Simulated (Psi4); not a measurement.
palladium atom (Pd), singlet (core potentials on Pd); SVWN/def2-SV(P) run with Psi4 1.11.

Starting point, a job that works:

Psi4 was given this input:
```
memory 2 GB

molecule mol {
0 1
Pd    0.000000    0.000000    0.000000
}

set {
  basis def2-sv(p)
  reference rks
}

energy('svwn')
print_variables()
```

It converges to -127.95322 Eh.

Edit:
```diff
-memory 2 GB
+memory 2 MB
```

Question: What happens when this is run?

Answer: The memory is far too small. The program stops before any SCF cycle: `psi4.driver.p4util.exceptions.ValidationError: set_memory(): Requested 1.91 MiB (2.0 MB); minimum 250 MiB (263 MB). Please, sir, I want some more.`.

Edit:
```diff
-energy('svwn')
+energy('svvwn')
 print_variables()
```

Question: What happens when this is run?

Answer: The functional is misspelt as svvwn. The program stops before any SCF cycle: `psi4.driver.p4util.exceptions.MissingMethodError: Method=svvwn is not available for any derivative level. Did you mean? svwn`.

Edit:
```diff
 0 1
-Pd    0.000000    0.000000    0.000000
+Pd    0.00000000    0.00000000    0.00000000
+Pd    0.00000000    0.00000000    0.00000000
 }
```

Question: What does the program do after this edit?

Answer: The line of atom 1 was pasted twice. The program stops before any SCF cycle: `qcelemental.exceptions.ValidationError: Following atoms are too close: [(0, np.int64(1), np.float64(0.0))]`.

Edit:
```diff
   reference rks
+  scf_type dff
 }
```

Question: Predict the outcome of the edited job.

Answer: scf_type has a value that isn't offered. The program stops before any SCF cycle: `Fatal Error: DFF is not a valid choice`.
